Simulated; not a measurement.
Reactions of C$_{3}$H$_{7}$BO$_{2}$, SMILES `CB(C)OC=O`.

Computed with an electronic-structure code on PBE0-D4/def2-TZVP structures; ΔE is electronic, products minus reactants. CCSD(T)/CBS adds triple-zeta CCSD(T) − MP2 to the extrapolated MP2 energy (def2 sets, frozen cores). DFT in def2-TZVPP. For Ge outer-core shells are correlated without core-valence functions, which leaves a few kJ/mol of doubt a bond. Scalar relativity is left out up to krypton. One conformer a species, not always the lowest.

```csv
reaction,PBE-D4 (kcal/mol),r2SCAN-D4 (kcal/mol),ωB97X-V (kcal/mol),PBE0-D4 (kcal/mol),CCSD(T)/CBS(def2) (kcal/mol)
`CB(C)OC=O` + `CCCCCl` → `CCCCCCl` + `CBOC=O`,12.5,13.1,11.6,12.3,11.5
`CB(C)OC=O` + `C1N[SiH2]O1` → `O=CN1CO[SiH2]1` + `CB(C)O`,-13.4,-12.5,-11.3,-12.8,-11.8
`CB(C)OC=O` + `CC[SiH3]` → `CBOC=O` + `CC(C)[SiH3]`,13.0,13.8,12.5,13.1,12.2
`CB(C)OC=O` + `[SiH3][O][GeH3]` → `CB(C)O[SiH3]` + `O=C[O][GeH3]`,-7.7,-7.1,-6.4,-6.9,-6.3
```

Largest T1 diagnostic: 0.015, for `O=C[O][GeH3]`.

Wall-clock times of runs on species here: PBE0-D4/def2-TZVP vibrational analysis (10 runs), 61 s to 5.7 min each. They ran on 2 to 4 threads of various AMD EPYC, Arm Neoverse and Intel Xeon processors (where recorded). Some shared hosts; development build.
